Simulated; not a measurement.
Reactions of C$_{3}$H$_{5}$ClSi (`CC#C[SiH2]Cl`).

Computed with an electronic-structure code on PBE0-D4/def2-TZVP structures; ΔE is electronic, products minus reactants. CCSD(T)/CBS is the MP2 limit (def2-TZVPP, def2-QZVPP) plus CCSD(T) − MP2 in def2-TZVPP, frozen cores. This one scheme is used for every species. For Se outer-core shells are correlated without core-valence functions, which leaves a few kJ/mol of doubt a bond. Scalar relativity is left out up to krypton. One conformer a species, not always the lowest.

Order these by ΔE at CCSD(T)/CBS, lowest first. (Best estimate.)
A. `CC#C[SiH2]Cl` + `O[SiH](O)F` → `O[SiH](F)O[SiH2]Cl` + `C#CC`
B. `CC#C[SiH2]Cl` + `CO[SiH2]N` → `CO[SiH2]N[SiH2]Cl` + `C#CC`
C. `CC#C[SiH2]Cl` + `C=N` → `C=NC#CC` + `[SiH3]Cl`
D. `CC#C[SiH2]Cl` + HCl → `Cl[SiH2]Cl` + `C#CC`
E. `CC#C[SiH2]Cl` + `B[SeH]` → `B[Se][SiH2]Cl` + `C#CC`

A (-0.82 eV), D (-0.56 eV), B (-0.32 eV), E (-0.16 eV), C (+0.98 eV).

Largest T1 diagnostic: 0.013, for `C=NC#CC`.

Wall times of runs on species here: PBE0-D4/def2-TZVP vibrational analysis (9 runs), 1.5 s to 6.1 min each. They ran on 2 to 4 threads of various AMD EPYC, Arm Neoverse and Intel Xeon processors (where recorded). Some shared hosts; development build.
